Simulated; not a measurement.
Program: an electronic-structure code.

input.yaml

```yaml
crystal:
  periodic: [false, false, false]
  atoms:
    - { symbol: C, position_ang: [0.512545, 2.332996, -0.444271] }
    - { symbol: C, position_ang: [0.661284, 1.127324, -0.465549] }
    - { symbol: C, position_ang: [0.740381, -0.329223, -0.429644] }
    - { symbol: O, position_ang: [1.653247, -0.944852, -0.948039] }
    - { symbol: Si, position_ang: [-0.702598, -1.247587, 0.503405] }
    - { symbol: H, position_ang: [0.398378, 3.402239, -0.436242] }
    - { symbol: H, position_ang: [-0.46054, -2.710838, 0.407736] }
    - { symbol: H, position_ang: [-2.00069, -0.876655, -0.130739] }
    - { symbol: H, position_ang: [-0.713507, -0.799505, 1.926143] }
magnetization:
  spin_polarized: true
basis:
  gaussian: { orbitals: def2-SVP }
hamiltonian:
  xc: b3lyp
neb:
  order_check: false
  images: 4
  f_tol: 0.05
  max_iterations: 8
  climbing: false
  final_atoms:
    - { symbol: C, position_ang: [0.75870962, 2.35267652, -0.22846628] }
    - { symbol: C, position_ang: [0.66284313, 1.16328839, -0.45815109] }
    - { symbol: C, position_ang: [0.48117595, -0.26820127, -0.65602266] }
    - { symbol: O, position_ang: [1.04971147, -0.88248353, -1.5410778] }
    - { symbol: Si, position_ang: [-0.7145702, -1.25441284, 0.52302058] }
    - { symbol: H, position_ang: [0.85996112, 3.40647497, -0.04009273] }
    - { symbol: H, position_ang: [0.08423325, -2.3519597, 1.13468258] }
    - { symbol: H, position_ang: [-1.7912097, -1.82603791, -0.33270112] }
    - { symbol: H, position_ang: [-1.30235462, -0.38544563, 1.58160853] }
  initial_path: idpp
  relax_end_points: true
```

Launched with:

```bash
$ dft run input.yaml --threads 2 --pin off --max-ram 3072MiB --backend cpu --events-out ev --progress --plain --runs-dir out
```

What does the program answer?

The program refused the input.

```
Error: invalid value for `basis.gaussian`: such a run doesn't read neb.relax_end_points; remove what it names
```

Timing: the B3LYP/def2-SVP path search behind this (9 atoms in its input) lasted 0.02 s of wall time on 2 threads of Intel Xeon Platinum 8488C (Sapphire Rapids). The host was shared, and the program was a development build.
